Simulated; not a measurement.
Reactions of BFGeH6OSi, SMILES `O[B](F)[GeH2][SiH3]`.

Calculated with an electronic-structure code (gas phase, PBE0-D4/def2-TZVP geometries, no zero-point term in ΔE). CCSD(T)/CBS adds triple-zeta CCSD(T) − MP2 to the extrapolated MP2 energy (def2 sets, frozen cores). This one scheme is used for every species. DFT in def2-TZVPP. For Ge outer-core shells are correlated without core-valence functions, which leaves a few kJ/mol of doubt a bond. Scalar relativity is left out up to krypton. Each species was taken in one conformer, which may not be the lowest.

```csv
reaction,CCSD/CBS(def2) (kcal/mol),r2SCAN-D4 (kcal/mol),MP2/CBS(def2) (kcal/mol),ωB97M-V (kcal/mol),CCSD(T)/CBS(def2) (kcal/mol)
`O[B](F)[GeH2][SiH3]` + NH₃ → `NB(O)F` + `[SiH3][GeH3]`,-24.6,-24.7,-23.7,-25.1,-23.6
`O[B](F)[GeH2][SiH3]` + `O[SiH2][SiH2]O` → `O[SiH2][SiH2]O[SiH3]` + `O[B](F)[GeH3]`,-19.7,-17.9,-19.6,-19.2,-19.0
`O[B](F)[GeH2][SiH3]` + `OCS` → `OC([SiH3])S` + `O[B](F)[GeH3]`,10.1,10.1,9.2,8.8,9.8
`O[B](F)[GeH2][SiH3]` + `C=C(N)S` → `C=C(N)S[SiH3]` + `O[B](F)[GeH3]`,-9.1,-8.9,-10.8,-9.9,-9.3
`O[B](F)[GeH2][SiH3]` + H₂S → `[SiH3][GeH2][SH]` + `OBF`,-12.7,-12.3,-14.0,-12.8,-12.4
`O[B](F)[GeH2][SiH3]` + `F[SiH2][SiH3]` → `F[SiH]([SiH3])[SiH3]` + `O[B](F)[GeH3]`,5.9,4.9,6.8,5.6,5.8
`O[B](F)[GeH2][SiH3]` + `BO` → `OBB(O)F` + `[SiH3][GeH3]`,4.3,4.5,5.8,4.3,4.6
`O[B](F)[GeH2][SiH3]` + `BC` → `B[CH2][GeH2][SiH3]` + `OBF`,-3.2,-2.7,-5.4,-3.5,-3.9
`O[B](F)[GeH2][SiH3]` + CH₃SH → `CSB(O)F` + `[SiH3][GeH3]`,-16.2,-17.8,-17.2,-17.2,-16.3
`O[B](F)[GeH2][SiH3]` + silanol → `O[SiH2]B(O)F` + `[SiH3][GeH3]`,4.6,4.1,6.0,4.3,4.9
```

Largest T1 diagnostic: 0.014, for `OBB(O)F`.

Wall-clock times of runs on species here (3 to 13 atoms): PBE0-D4/def2-TZVPP single point (24 runs), 0.25 to 8.1 s each; B97M-V/def2-TZVPP single point (22 runs), 0.55 to 14 s each; PBE0-D4/def2-TZVP relaxation (24 runs), 0.6 s to 12 min each; CCSD(T)/def2-TZVPP single point (24 runs), 0.3 s to 6.9 min each. They ran on 2 to 4 threads of various AMD EPYC, Arm Neoverse and Intel Xeon processors (where recorded). Some hosts were shared, and the program was a development build.
